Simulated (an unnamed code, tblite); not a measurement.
Species of one formula, Na4H4 (singlet), each relaxed with PBE0-D4/def2-SVP in the unnamed code.

The xTB rows come from tblite. Correlated methods freeze 4 core orbitals; core or outer-core shells of Na are correlated, in sets that lack core-valence functions.

Other spin states weren't relaxed.

A: (NaH)4 ring (Na₄H₄)

| atom | x (Å) | y (Å) | z (Å) |
| --- | --- | --- | --- |
| Na1 | -0.1458 | -1.8135 | -1.8196 |
| Na2 | 0.6897 | 1.7187 | -1.7864 |
| Na3 | 0.1461 | 1.8134 | 1.8197 |
| Na4 | -0.6900 | -1.7187 | 1.7863 |
| H5 | 0.4086 | -0.0712 | -2.7086 |
| H6 | 0.6242 | 2.6376 | 0.0248 |
| H7 | -0.4086 | 0.0712 | 2.7086 |
| H8 | -0.6242 | -2.6376 | -0.0248 |

B: (NaH)4 cube (Na₄H₄)

```xyz
8

Na   -0.458    1.084   -1.470
Na    1.504    0.726    0.870
Na   -1.447   -0.071    1.203
Na    0.402   -1.739   -0.603
H     1.508    0.074   -1.253
H    -0.419    1.812    0.628
H    -1.568   -0.756   -0.907
H     0.478   -1.130    1.532
```

Q: Estimate their order by electronic energy at CCSD(T)/def2-TZVP, counted from the lowest.

A: B (0.0) < A (8.6), in kcal/mol.

Q: Do the other levels pick the same lowest one?

A: Not GFN1-xTB, HF/STO-3G. Energies above each level's lowest (kcal/mol):

```csv
level,A,B
GFN1-xTB,0.0,8.2
GFN2-xTB,14.8,0.0
HF/STO-3G,0.0,2.3
HF/def2-TZVP,0.5,0.0
PBE-D4/def2-SVP,2.8,0.0
PBE-D4/def2-TZVP,3.4,0.0
r2SCAN-D4/def2-TZVP,7.1,0.0
B97M-V/def2-TZVP,4.7,0.0
PBE0-D4/def2-SVP,3.6,0.0
PBE0-D4/def2-TZVP,4.1,0.0
ωB97X-V/def2-TZVP,5.7,0.0
ωB97M-V/def2-TZVP,5.2,0.0
RPA@PBE/def2-TZVP,9.2,0.0
MP2/def2-TZVP,7.4,0.0
CCSD/def2-TZVP,8.0,0.0
CCSD(T)/def2-TZVP,8.6,0.0
```
Point groups (tolerance 0.1 Å): A not assigned, B Td.

Cost: timed runs behind this (inputs of 8 atoms), on Intel Xeon 6975P-C. Among them: PBE-D4/def2-TZVP single point in the unnamed code (2 runs), 1.7 to 1.9 s each on 2 threads; wB97X-V/def2-TZVP single point in the unnamed code (2 runs), 6 to 7 s each on 2 threads; CCSD(T)/def2-TZVP single point in the unnamed code (2 runs), 25 s each on 2 threads. The hosts were shared, and the unnamed code was a development build.
